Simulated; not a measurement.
Relative stability

The two ends of one reaction step of CH$_{6}$BrNSi, closed shell (PBE0-D4/def2-TZVP).

A:

```xyz
10
angstrom
Si 0.3473 0.4857 0.1998
Br 2.5670 0.0999 0.1237
N -0.3231 0.9456 -1.3001
H -0.4085 0.2642 -2.0384
H 0.1981 1.6320 1.1244
C -0.4470 -1.0778 0.8007
H -0.1078 1.8540 -1.6801
H -0.0139 -1.3852 1.7542
H -0.2902 -1.8887 0.0851
H -1.5217 -0.9298 0.9306
```

B:

```
atom    x (Å)    y (Å)    z (Å)
 Si1  -0.5548   0.7104   0.2906
 Br2   1.8575  -1.3228  -1.7543
  N3   0.1775   1.1216  -1.0974
  H4   0.8451   0.3585  -1.5142
  H5  -1.4644   1.7087   0.8914
  C6  -0.2777  -0.9026   1.0815
  H7   0.0804   1.9901  -1.6003
  H8   0.1253  -0.7641   2.0890
  H9   0.4339  -1.4523   0.4477
 H10  -1.2227  -1.4474   1.1660
```

Computed with an electronic-structure code (basis: def2-TZVPP); correlated methods freeze the cores. Filled d shells of the heavier atoms are correlated. The def2 sets are not built for correlating such inner shells, so the correlated values are less sure here. B3LYP uses VWN-RPA correlation.

Q: Which structure is lower at CCSD(T), and by how much? (An estimate is asked for; the value comes from the calculation.)

A: Computed: A, by 262.2 kJ/mol (electronic energy, against the other). By their contacts, A is CH₆BrNSi ([CH3][SiH]([NH2])[Br]) and B is a complex of CH₆NSi ([CH3][SiH][NH2]) + Br.

All methods give the same order:

```tsv
method	E(B) − E(A) (kJ/mol)
SPW92	231.9
PBE-D4	236.5
BLYP-D4	224.5
r2SCAN-D4	250.6
B97M-V	254.9
PBE0-D4	254.5
B3LYP-D4	240.8
r2SCAN0-D4	261.5
BHLYP-D4	259.1
CAM-B3LYP-D4	249.1
wB97X-V	262.8
wB97M-V	257.4
B2PLYP	249.5
PBE-QIDH	267.0
RPA on PBE	263.5
HF	273.3
MP2	263.4
CCSD	266.7
CCSD(T)	262.2
```

The T1 diagnostic stays at or below 0.012.

Labels in which every atom is bracketed show which atoms are joined, not bond orders.

For scale, one of the runs: CCSD(T)/def2-TZVPP, 236 basis functions, launched by `dft run in.yaml --threads 8 --pin off --events-out ev --progress --plain --max-ram 19148MiB`. Hardware: 8 CPU threads of an Arm Neoverse V1, shared host. Wall time 77 s; peak host memory 4.3 GiB.
